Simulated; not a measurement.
**Molecular dynamics of N**

Input:

```yaml
crystal:
  lattice:
    - [7.741753, 0.0, 0.0]
    - [0.0, 7.741753, 0.0]
    - [0.0, 0.0, 7.741753]
  atoms:
    - { symbol: "N", position: [0.20789867, 0.66229035, 1.00595465] }
    - { symbol: "N", position: [0.12571675, 0.66425534, 0.88666281] }
    - { symbol: "N", position: [0.22989025, 0.103827, 0.59048617] }
    - { symbol: "N", position: [0.18187361, -0.02162251, 0.63351548] }
    - { symbol: "N", position: [0.70053405, 0.557688, 1.09806479] }
    - { symbol: "N", position: [0.72101051, 0.58009771, 0.96034849] }
    - { symbol: "N", position: [0.97192216, 0.30002803, 0.70796963] }
    - { symbol: "N", position: [0.93469579, 0.43528601, 0.7072369] }
    - { symbol: "N", position: [0.37063577, 0.62177189, 0.567199] }
    - { symbol: "N", position: [0.42839845, 0.70165967, 0.46298179] }
    - { symbol: "N", position: [0.81386289, 0.87389222, 0.562676] }
    - { symbol: "N", position: [0.8002739, 0.81432523, 0.68894464] }
    - { symbol: "N", position: [0.95164729, 0.24039443, 0.16032832] }
    - { symbol: "N", position: [0.99554087, 0.11520727, 0.11362124] }
    - { symbol: "N", position: [0.58034692, 0.18411063, 0.42679297] }
    - { symbol: "N", position: [0.61967543, 0.3081097, 0.48325022] }
basis:
  ecutwfc: 420.0
kpoints:
  mp_grid: { grid: [1, 1, 1] }
hamiltonian:
  xc: lda
scf:
  occupations: { method: fermi_dirac, width: 0.05 }
  lower_state_search: "off"
md:
  timestep: 10
  n_steps: 190
  ensemble: nvt_nose_hoover
  temperature: 300.0
  initial_velocities: maxwell_boltzmann
  seed: 861916
  nose_hoover: { tau: 100.0, chain_length: 3 }
```

Command:

```bash
$ dft run input.yaml --threads 1 --pin off --max-ram 3072MiB --backend cpu --events-out ev --progress --plain --runs-dir out
```

It goes on from the last frame of an earlier run, with new velocities.

Output, in part (step lines):

```
md step     0: t =     0.00 fs  T =   300.0 K  F+E_penalty+E_count = -5977.51026303 eV  E_kin = 0.581670 eV  conserved = -5976.92859303 eV  (10 SCF iters)
md step     1: t =    10.00 fs  T = 23684.0 K  F+E_penalty+E_count = -5971.54953896 eV  E_kin = 45.920882 eV  conserved = -5914.15226791 eV  (11 SCF iters)
md step     2: t =    20.00 fs  T =  7282.4 K  F+E_penalty+E_count = -4798.05478078 eV  E_kin = 14.119922 eV  conserved = 702994.14809810 eV  (29 SCF iters)
md step     3: t =    30.00 fs  T =  1897.5 K  F+E_penalty+E_count = -4992.82564302 eV  E_kin = 3.679065 eV  conserved = 1641857.88213128 eV  (26 SCF iters)
md step     4: t =    40.00 fs  T =  1391.3 K  F+E_penalty+E_count = -5912.19022116 eV  E_kin = 2.697531 eV  conserved = 1863278.13607306 eV  (33 SCF iters)
md step     5: t =    50.00 fs  T =  1314.2 K  F+E_penalty+E_count = -5591.48186812 eV  E_kin = 2.548029 eV  conserved = 1943773.85834533 eV  (21 SCF iters)
md step     6: t =    60.00 fs  T =  1224.6 K  F+E_penalty+E_count = -5904.03753688 eV  E_kin = 2.374439 eV  conserved = 2024660.87357402 eV  (33 SCF iters)
md step     7: t =    70.00 fs  T =  1893.3 K  F+E_penalty+E_count = -5921.45540220 eV  E_kin = 3.671006 eV  conserved = 2024779.23823750 eV  (39 SCF iters)
[... lines left out ...]
md step   190: t =  1900.00 fs  T =     2.3 K  F+E_penalty+E_count = -5860.30760216 eV  E_kin = 0.004537 eV  conserved = 37491808.02616040 eV  (36 SCF iters)
```

The steps, from the saved trajectory:

```tsv
time (fs)	T (K)	potential energy less start (eV)	conserved less start (meV/atom)
0.0	300	0.000	0.00
60.0	1225	73.473	126914862.64
120.0	5565	101.827	218504231.48
180.0	315	480.913	251853393.58
240.0	143	1058.550	340306864.83
300.0	651	115.875	404293059.11
360.0	1837	51.497	421111091.89
420.0	7502	75.672	422545676.77
480.0	80	386.364	508618576.70
540.0	15	387.837	749576817.29
600.0	21	209.045	770262445.18
660.0	433	76.423	807988514.90
720.0	216	134.910	924194261.15
780.0	24	355.089	935463265.00
840.0	63	199.310	959003395.25
900.0	28	160.800	981059527.25
960.0	899	77.971	1020493303.11
1020.0	516	140.856	1029485887.79
1080.0	9	66.738	1050960140.02
1140.0	144	64.504	1055554037.80
1200.0	11	505.131	1094887970.54
1260.0	404	51.638	1121899739.80
1320.0	1231	72.441	1123194213.25
1380.0	0	154.411	2034514055.69
1440.0	20	91.332	2041904583.90
1500.0	1047	79.675	2135987866.09
1560.0	855	98.836	2146514937.26
1620.0	1	538.427	2178368809.46
1680.0	1	87.902	2215461447.78
1740.0	7	64.612	2227238038.41
1800.0	20	236.514	2239180259.91
1860.0	0	846.168	2315860878.22
```

The run went to its last step. The conserved energy changed by up to 2.3e+09 meV per atom, so the integration failed: the time step of 10 fs is too long for the fastest motions that this run met, and the later frames carry no physical meaning.

Mean squared displacements from the first frame to the last, about the centre of mass: N 109302.27 Å².

Last frame:

```xyz
16
Lattice="7.7418 0.0000 0.0000 0.0000 7.7418 0.0000 0.0000 0.0000 7.7418" Properties=species:S:1:pos:R:3
N -176.335 -146.117 373.860
N 36.614 48.395 -97.037
N -87.684 -167.100 -66.048
N -71.993 12.661 98.110
N 84.368 -202.348 336.032
N 205.365 -9.942 -122.629
N -72.681 140.281 26.046
N -344.154 335.123 54.192
N -31.000 -72.302 177.211
N 218.151 200.762 17.684
N 105.862 172.777 -298.608
N -110.870 8.490 -130.986
N -181.675 -241.411 60.779
N -73.212 -52.748 -267.172
N 354.510 28.298 393.739
N 219.317 0.466 -477.321
```

Time of the run: 23 min on 1 thread of Arm Neoverse V1, on a shared host, peak memory 0.38 GiB.
